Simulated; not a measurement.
Reactions of `[SiH3]C[SiH]1CO1`.

Program: an electronic-structure code. Geometries: PBE0-D4/def2-TZVP. ΔE: electronic, gas phase. CCSD(T)/CBS adds triple-zeta CCSD(T) − MP2 to the extrapolated MP2 energy (def2 sets, frozen cores). This one scheme is used for every species. Functionals use def2-TZVPP. def2 core potentials past Kr. For Br, Sn outer-core shells are correlated without core-valence functions, which leaves a few kJ/mol of doubt a bond. Scalar relativity is left out up to krypton. One conformer a species, not always the lowest.

```tsv
reaction	ωB97X-V (kJ/mol)	CCSD(T)/CBS(def2) (kJ/mol)
`[SiH3]C[SiH]1CO1` + `CN[SiH3]` → `CN([SiH3])[SiH3]` + `C[SiH]1CO1`	-50	-51
`[SiH3]C[SiH]1CO1` + `N[SiH](F)Br` → `F[SiH](Br)N[SiH3]` + `C[SiH]1CO1`	-50	-51
`[SiH3]C[SiH]1CO1` + `NB(F)F` → `FB(F)N[SiH3]` + `C[SiH]1CO1`	-40	-40
`[SiH3]C[SiH]1CO1` + `NB(N)O` → `NB(N)O[SiH3]` + `C[SiH]1CO1`	-92	-92
`[SiH3]C[SiH]1CO1` + `[SiH3]OCS` → `[SiH3]OCS[SiH3]` + `C[SiH]1CO1`	-52	-53
`[SiH3]C[SiH]1CO1` + H₂S → `S[SiH]1CO1` + `C[SiH3]`	-53	-52
`[SiH3]C[SiH]1CO1` → `C=C[SiH2][SiH2]O`	-56	-69
`[SiH3]C[SiH]1CO1` + `F[SiH2]SS` → `SS[SiH]1CO1` + `F[SiH2]C[SiH3]`	-2	-2
`[SiH3]C[SiH]1CO1` + `SC1C[SiH2]1` → `S[SiH]1CO1` + `[SiH3]CC1C[SiH2]1`	-50	-51
`[SiH3]C[SiH]1CO1` + `Cl[SiH2][O][SnH3]` → `[SnH3][SiH]1CO1` + `[SiH3]CO[SiH2]Cl`	138	144
```

Largest T1 diagnostic: 0.015, for `[SnH3][SiH]1CO1`.

Wall-clock times of runs on species here (3 to 15 atoms): PBE0-D4/def2-TZVPP single point (24 runs), 0.25 to 6 s each; PBE0-D4/def2-TZVP vibrational analysis (18 runs), 2.9 s to 6 min each. They ran on 2 to 4 threads of various AMD EPYC, Arm Neoverse and Intel Xeon processors (where recorded). Some hosts were shared, and the program was a development build.
